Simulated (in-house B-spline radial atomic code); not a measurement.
Configurations of Np7+, with energies counted from [Xe] 4f14 5d10 (5f5/2)1 6s2 (6p1/2)2 (6p3/2)3. Method: Dirac-Hartree-Fock, average of each configuration as written, Fermi nucleus of rms radius 5.74355 fm. Calculated with a B-spline radial code for spherical atoms. Energies include first-order Breit, QED and recoil terms.

Occupations are held fixed; configurations that lie above the ionisation limit could autoionise.

```csv
configuration,E - E(ref) (eV),highest orbital,its <r> (bohr)
[Xe] 4f14 5d10 (5f7/2)1 6s2 (6p1/2)2 (6p3/2)3,1.2819,5f7/2,1.148
[Xe] 4f14 5d10 (5f5/2)1 6s2 (6p1/2)1 (6p3/2)4,13.072,5f5/2,1.127
[Xe] 4f14 5d10 6s2 (6p1/2)1 (6p3/2)4 (9p3/2)1,86.259,9p3/2,6.855
[Xe] 4f14 (5d3/2)4 (5d5/2)5 (5f7/2)1 6s2 (6p1/2)2 (6p3/2)3 (10p1/2)1,186.46,10p1/2,8.974
[Xe] 4f14 (5d3/2)4 (5d5/2)5 (5f5/2)1 6s2 (6p1/2)1 (6p3/2)4 (10d3/2)1,201.19,10d3/2,10.41
[Xe] (4f5/2)5 (4f7/2)8 5d10 (5f7/2)1 6s2 6p6,414.74,5f7/2,1.095
[Xe] (4f5/2)6 (4f7/2)7 5d10 (5f5/2)1 6s2 (6p1/2)1 (6p3/2)4 (8p3/2)1,488.55,8p3/2,4.724
```

(1) Order these further configurations by energy, lowest first.
A. [Xe] 4f14 5d10 (5f7/2)1 6s2 (6p1/2)2 (6p3/2)2 (7d3/2)1
B. [Xe] 4f14 5d10 (5f7/2)1 6s2 (6p1/2)1 (6p3/2)4
C. [Xe] 4f14 (5d3/2)4 (5d5/2)5 (5f7/2)1 6s2 (6p1/2)2 (6p3/2)3 8s1
D. [Xe] 4f14 (5d3/2)3 (5d5/2)6 (5f5/2)1 6s2 (6p1/2)1 (6p3/2)4 (9d5/2)1
E. [Xe] 4f14 5d10 (5f5/2)1 6s2 (6p3/2)4 (10g7/2)1

(2) How far above the reference does [Xe] 4f14 (5d3/2)4 (5d5/2)5 (5f5/2)1 6s2 (6p1/2)2 (6p3/2)3 9s1 lie?

(3) How far above the reference does [Xe] (4f5/2)6 (4f7/2)7 5d10 (5f5/2)1 6s2 (6p1/2)1 (6p3/2)4 (7d5/2)1 lie?

Results:

(1) B (13.89 eV), A (62.462 eV), E (122.37 eV), C (164.76 eV), D (206.49 eV).

(2) 175.34 eV; its least bound orbital is 9s1/2 with <r> = 6.144 bohr.

(3) 480.17 eV; its least bound orbital is 7d5/2 with <r> = 3.584 bohr.

Run times: 15 timed runs behind this took 2.1 to 2.7 s of wall time each (median 2.5 s), on one thread (processor not recorded).
